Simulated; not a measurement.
Neutral roentgenium, configuration [Rn] 5f14 6d10 7s1 (a chosen configuration; the ground configuration is not known). Method: Dirac Kohn-Sham, PBE, spin-unpolarised, spherical densities, point nucleus; computed with a radial shooting solver on a logarithmic mesh with Libxc functionals. Some entries of the table are withheld. Estimate them.

orbital  occ.  eigenvalue (Ry)  <r^2> (bohr^2)  <1/r> (bohr^-1)
1s1/2       2        -13829.64       0.0001432            187.5
2s1/2       2        -2797.589        0.002043            49.94
2p1/2       2        -2707.878        0.001332              (1)
2p3/2       4        -1946.706        0.002485              (2)
3s1/2       2        -746.3869         0.01353            17.40
3p1/2       2              (3)         0.01190            17.19
3p3/2       4              (4)         0.01791            11.57
3d3/2       4        -467.7984         0.01312            11.47
3d5/2       6        -436.2542         0.01463            10.64
4s1/2       2        -211.4783         0.06102            7.361
4p1/2       2        -193.0058         0.05958            7.208
4p3/2       4        -140.8758         0.08386            5.302
4d3/2       4        -114.0647         0.07974            5.134
4d5/2       6        -105.6223         0.08664            4.836
4f5/2       6              (5)         0.07450            4.621
4f7/2       8              (6)         0.07753            4.510
5s1/2       2        -53.90408          0.2373              (7)
5p1/2       2        -45.87520          0.2480            3.250
5p3/2       4        -31.09405          0.3462            2.513
5d3/2       4              (8)          0.3932            2.308
5d5/2       6              (9)          0.4282            2.185
6s1/2       2         -9.28040           1.006            1.484
6p1/2       2         -6.48885           1.170            1.359
5f5/2       6         -4.80452          0.6107            1.800
5f7/2       8         -4.37710          0.6417            1.753
6p3/2       4         -3.53437           1.803            1.036
7s1/2       1         -0.62868            (10)           0.5027
6d3/2       4         -0.59789           3.655           0.7429
6d5/2       6         -0.39815           4.520           0.6738
7p1/2       0         -0.17381           14.98           0.3620

Answer. 
(1) 2p1/2 <1/r> (bohr^-1): 49.51
(2) 2p3/2 <1/r> (bohr^-1): 28.44
(3) 3p1/2 eigenvalue (Ry): -706.8587
(4) 3p3/2 eigenvalue (Ry): -523.1183
(5) 4f5/2 eigenvalue (Ry): -70.41440
(6) 4f7/2 eigenvalue (Ry): -67.94157
(7) 5s1/2 <1/r> (bohr^-1): 3.379
(8) 5d3/2 eigenvalue (Ry): -19.94737
(9) 5d5/2 eigenvalue (Ry): -17.85881
(10) 7s1/2 <r^2> (bohr^2): 7.456

Timing: the calculation behind this took 0.24 s (wall time) on one thread (processor not recorded).
